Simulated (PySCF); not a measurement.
Compound: 4-bromophenylboronic acid, C6H6BBrO2.
Bonds: O1–B2, B2–O3, B2–C4, C4–C5 (aromatic), C5–C6 (aromatic), C6–C7 (aromatic), C7–Br8, C7–C9 (aromatic), C9–C10 (aromatic), C4–C10 (aromatic). Hydrogens: H11 on O1; H12 on O3; H13 on C5; H14 on C6; H15 on C9; H16 on C10.

NICS is the negative of the GIAO shielding at a point without a nucleus: at the ring centre (0) and 1 Å above and below it (1); zz is the component along the ring normal. Level: GIAO B97-2/pcSseg-1 (PySCF, non-relativistic, gas phase) on the PBE0-D3(BJ)/def2-SVP geometry, one conformer. Spin–orbit coupling is left out although an atom past zinc is present.

Ring bond lengths (Å): C4–C5 1.402, C5–C6 1.392, C6–C7 1.395, C7–C9 1.395, C9–C10 1.392, C10–C4 1.403.

Q: What do the NICS probes read (ppm)?

A: 
| ring | type | NICS(0) | NICS(1), two faces | NICS(1)zz, two faces | rms pucker (Å) | centre to ring atoms, mean (Å) |
| --- | --- | --- | --- | --- | --- | --- |
| C4–C5–C6–C7–C9–C10 | 6-membered carbocycle; formal bonds all aromatic | -8.1 | -10.7 / -10.7 | -26.1 / -26.1 | 0.00 | 1.40 |

Q: What can be read from them?

A: 
- C4–C5–C6–C7–C9–C10: mean NICS(1)zz -26.1 ppm, shielded, aromatic by this magnetic criterion (flat ring, no four-coordinate atom).

Q: How equal are the bonds by HOMA? HOMA = 1 − mean of α(R − Ropt)² over the ring bonds, with Krygowski's 1993 parameters (CC: Ropt 1.388 Å, α 257.7 Å⁻²).

A: 
- C4–C5–C6–C7–C9–C10: HOMA 0.98 = 1 − EN − GEO, with mean bond length 1.396 Å, EN = α(Ropt − mean)² = 0.018 and GEO = α × variance = 0.005. The geometric and the magnetic index point the same way.

Q: List the ring angles.

A: 
- C4–C5–C6–C7–C9–C10: C4 118.0°, C5 121.5°, C6 118.9°, C7 121.1°, C9 118.9°, C10 121.5°; sum 720.0° against 720° for a flat convex ring.

Q: How shielded are the nuclei of the rings and their hydrogens (means over atoms taken as equivalent)?

A: 
```csv
atoms,environment,σ isotropic (ppm),"principal values of the symmetric part, first atom (ppm)"
C4,substituted aromatic carbon,53.7,"-38.5, 8.8, 190.7"
C5 (×2),aromatic CH carbon,44.4,"-66.7, 30.8, 169.0"
C6 (×2),aromatic CH carbon,50.0,"-50.6, 49.9, 150.6"
C7,aromatic C–Br carbon,39.5,"-53.7, 50.3, 121.8"
H13 (×2),aromatic hydrogen,23.38,"18.8, 22.6, 28.7"
H14 (×2),aromatic hydrogen,23.89,"18.9, 22.9, 29.8"
```

Q: How do the values depend on the level or the medium?

A: 
```tsv
level	NICS(0), C4–C5–C6–C7–C9–C10	mean NICS(1)zz, C4–C5–C6–C7–C9–C10
B97-2/pcSseg-1, gas	-8.1	-26.1
PBE0/pcSseg-1, gas	-8.0	-26.2
```

The geometry is the same throughout.

Conformer computed: `[OH:1][B:2]([OH:3])[c:4]1[cH:5][cH:6][c:7]([Br:8])[cH:9][cH:10]1`: O1–B2–C4–C5 -177°, H–O1–B2–O3 1°, H–O3–B2–O1 1°.

Wall-clock times with 16 atoms in the input: B97-2/pcSseg-1 NMR shielding, 20 s; PBE0/pcSseg-1 NMR shielding, 22 s. They ran on one thread of AMD EPYC 9R45. The times give a sense of scale, and aren't a controlled comparison. The hosts were shared, so the times are rough.
